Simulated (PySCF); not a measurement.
HNaO (SMILES [OH][Na]), singlet, at a GFN2-xTB geometry (such geometries of metal compounds can be far from the true shape).

Here is a job for PySCF.
```python
from pyscf import gto, scf, dft
from pyscf.prop import polarizability

mol = gto.Mole()
mol.atom = '''
    Na   -0.59157955   -0.37011178   -0.50028657
    O     0.66963433    0.37237856    0.56679067
    H     1.15030049    1.09220114    0.96882694
'''
mol.basis = 'cc-pvdz'
mol.verbose = 4
mol.build()

mf = dft.RKS(mol)
mf.xc = 'pbe0'
mf.kernel()
alpha = mf.Polarizability().polarizability()[2, 2]
print('alpha_zz =', alpha)
```

Question: Give the total energy at the level PBE0/cc-pVDZ, polarisability (PySCF).

Answer: -237.9346 Eh

Question: What polarisability along z does PBE0/cc-pVDZ, polarisability give?

Answer: 20.3 bohr³

Question: Give the dipole moment at the level PBE0/cc-pVDZ, polarisability.

Answer: 5.70 D

Question: What nuclear repulsion energy does PBE0/cc-pVDZ, polarisability give?

Answer: 32.2960 Eh

Question: What is the computed Mulliken (on the basis functions themselves) charges in atom order (PBE0/cc-pVDZ, polarisability)?

Answer: Na1 0.48, O2 -0.59, H3 0.12

Question: Estimate the HOMO energy that PBE0/cc-pVDZ, polarisability returns for this input.

Answer: -5.05 eV
